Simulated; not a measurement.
A nudged elastic band was laid between two geometries of ClH₅InNOSi (10 atoms, charge 0, multiplicity 1).

The calculation used RKS PBE0-D4/def2-SVP.

```json
{
 "movable images": "5",
 "climbing image": "yes",
 "spring": "5.0 eV/Å²",
 "optimiser": "quadratic models (default)",
 "start path": "through a guess of the saddle point",
 "force threshold": "0.03 eV/Å",
 "iteration limit": "60",
 "end points": "relaxed"
}
```

First end point:

```xyz
10
Properties=species:S:1:pos:R:3
N -1.499 1.712 1.770
In -0.061 0.997 0.560
Cl 1.793 2.259 -0.105
O -0.250 -0.774 -0.312
Si 0.614 -1.681 -1.393
H -1.197 2.427 2.427
H -2.038 1.005 2.265
H -0.189 -2.890 -1.747
H 1.920 -2.133 -0.815
H 0.907 -0.921 -2.650
```

Last end point:

```xyz
10
Properties=species:S:1:pos:R:3
N -1.188 0.790 1.535
In 0.321 0.593 0.171
Cl 1.439 2.367 -0.871
O -0.547 -0.719 -1.400
Si 0.807 -1.913 -1.080
H -1.353 1.766 1.782
H -0.982 0.299 2.405
H -1.433 -1.059 -1.220
H 1.118 -1.148 0.418
H 1.818 -0.976 -1.740
```

Q: Which bonds break or form, and what moves?

A: Bonds broken: Si5–H8. Bonds formed: In2–Si5, In2–H9, O4–H8.

Q: What energy profile does the band end with?

A: The run converged. The highest image is number 4 of 0 to 6, 295.1 kJ/mol above the first end and 169.0 kJ/mol above the last; the last end lies 126.1 kJ/mol above the first. Neighbouring images differ by up to 1.6 eV, so the band resolves the path poorly. A vibrational analysis at the climbing image gives one clearly imaginary mode, 1520i cm⁻¹: a first-order saddle point. The orbitals stay closed-shell, which can raise the energy where a bond breaks towards radicals; this wasn't checked here.

```tsv
image	path coordinate (Å)	energy (kJ/mol)	Si5–H8 (Å)	In2–Si5 (Å)	In2–H9 (Å)
0	0.00	0.0	1.49	3.38	3.95
1	0.54	1.1	1.49	3.46	4.19
2	1.08	22.6	1.49	3.50	4.32
3	1.62	143.8	1.50	3.52	4.27
4	2.16	295.1	1.65	3.68	4.22
5	4.31	183.2	2.40	3.07	2.30
6	6.47	126.1	2.40	2.84	1.93
```

Q: What is the geometry of the highest image?

A: 
```xyz
10
Properties=species:S:1:pos:R:3
N -1.628 1.584 1.651
In -0.061 0.930 0.552
Cl 1.704 2.335 -0.101
O -0.040 -0.900 -0.365
Si 0.829 -1.922 -1.592
H -1.413 2.355 2.280
H -2.127 0.865 2.169
H -0.600 -1.914 -0.774
H 2.184 -2.275 -1.035
H 1.152 -1.058 -2.784
```

The band took 29 iterations and of the order of 11 core-minutes.

Time of the run: 5.7 min on 2 threads of INTEL(R) XEON(R) PLATINUM 8581C CPU @ 2.30GHz (Emerald Rapids), with other jobs on the host, peak memory 0.33 GiB.
